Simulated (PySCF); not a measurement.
**Hs⁷⁹⁺: ionisation energy**

Hs⁷⁹⁺ [Ar] 3d10 4s1 [4s1/2^1, M_J = 1/2] → Hs⁸⁰⁺ [Ar] 3d10, as a difference of total energies. Calculation: PySCF 2.14, in an even-tempered Gaussian basis (15 s from 18 bohr⁻², ratio 2.8; 14 p from 24 bohr⁻², ratio 2.8; 8 d from 42 bohr⁻², ratio 2.8; 4 f from 90 bohr⁻², ratio 3); the two-component X2C-1e Hamiltonian. Correlated levels: [Ne] frozen; the 60 highest virtual spinors dropped. "Screened" scales the spin-orbit matrix elements by Boettger's factors to mimic the two-electron term; Breit and QED terms are absent.

| method | ionisation energy (eV) |
| --- | --- |
| GHF (spin-free) | 7300.2 |
| GMP2 (spin-free) | 7301.7 |
| GHF (screened spin-orbit) | 7295.8 |
| GMP2 (screened spin-orbit) | 7297.4 |

Breit and QED terms and the two-electron picture change are absent.

For comparison: 7340 ± 140 eV (theoretical estimate listed by NIST; NIST Atomic Spectra Database, ionization energies).
